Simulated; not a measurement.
Input (B3LYP-D3(BJ)/def2-TZVP):

Input:
```yaml
crystal:
  periodic: [false, false, false]
  atoms:
    - {symbol: B, position_ang: [-0.37180063, 0.17785597, -0.46162525]}
    - {symbol: H, position_ang: [-1.08394820, -0.28005433, -1.34859561]}
    - {symbol: O, position_ang: [-0.24256111, 1.41459978, -0.44069371]}
    - {symbol: Se, position_ang: [0.49376883, -1.13114184, 0.71545385]}
    - {symbol: H, position_ang: [1.17863484, -0.13448077, 1.54338869]}
basis:
  gaussian:
    orbitals: def2-TZVP
hamiltonian:
  xc: b3lyp
  dispersion: d3bj
total_charge: -1
relax: {f_tol: 0.002, max_steps: 150}
```

End of the output:

```
these checks for a lower state are left out or cut short: starts, cluster_reference, orbital_swaps, neighbouring_geometries, increment
integrals: 0.04 GiB planned
817 factors; their error is unknown
mean field: 0.39 GiB planned
mean field -68110.87611308 eV, -2503.0285299458 hartree, gradient 1.5e-5 eV, S^2 0.000000; 0 other end points of the search recorded, 0 dependent functions left out
the calculation of the forces begins
reference -68110.87633668 eV, -2503.0285381630 hartree; 25, 25 occupied and 97, 97 virtual orbitals, 817 factors
relax step   7: F+E_penalty+E_count = -68111.02349688 eV  Δ(F+E_penalty+E_count) = -1.279e-4 eV  max|allowed force component| = 1.838e-2 eV/Å  Δτ_max = 0.0081 Å  (33 SCF iters, accepted)
these checks for a lower state are left out or cut short: starts, cluster_reference, orbital_swaps, neighbouring_geometries, increment
integrals: 0.04 GiB planned
817 factors; their error is unknown
mean field: 0.39 GiB planned
mean field evaluation 64: about -68110.8761 eV, gradient 8.0e-5 eV
mean field -68110.87611180 eV, -2503.0285298985 hartree, gradient 1.5e-5 eV, S^2 0.000000; 0 other end points of the search recorded, 0 dependent functions left out
the calculation of the forces begins
reference -68110.87633541 eV, -2503.0285381160 hartree; 25, 25 occupied and 97, 97 virtual orbitals, 817 factors
relax step   8: F+E_penalty+E_count = -68111.02350038 eV  Δ(F+E_penalty+E_count) = -3.499e-6 eV  max|allowed force component| = 5.323e-4 eV/Å  Δτ_max = 0.0003 Å  (33 SCF iters, accepted)
integrals: 0.04 GiB planned
817 factors; their error is unknown
mean field: 0.39 GiB planned
mean field -68110.87611180 eV, -2503.0285298985 hartree, gradient 1.5e-5 eV, S^2 0.000000; 1 other end points of the search recorded, 0 dependent functions left out
the calculation of the forces begins
reference -68110.87633541 eV, -2503.0285381160 hartree; 25, 25 occupied and 97, 97 virtual orbitals, 817 factors
Total energy: -68111.02372399 eV, -2503.0339545466 hartree
Atom 0 at    -0.427888     0.294980    -0.566413 Å, force     0.000128     0.000362     0.000066 eV/Å
Atom 1 at    -1.077288    -0.392033    -1.334438 Å, force     0.000025     0.000282    -0.000110 eV/Å
Atom 2 at    -0.255357     1.535236    -0.460394 Å, force    -0.000272    -0.000532    -0.000162 eV/Å
Atom 3 at     0.504249    -1.178890     0.763959 Å, force     0.000078     0.000043     0.000333 eV/Å
Atom 4 at     1.230377    -0.212515     1.605215 Å, force     0.000040    -0.000154    -0.000127 eV/Å
Dipole moment:     0.240597    -0.744897     0.377212 e Å
```
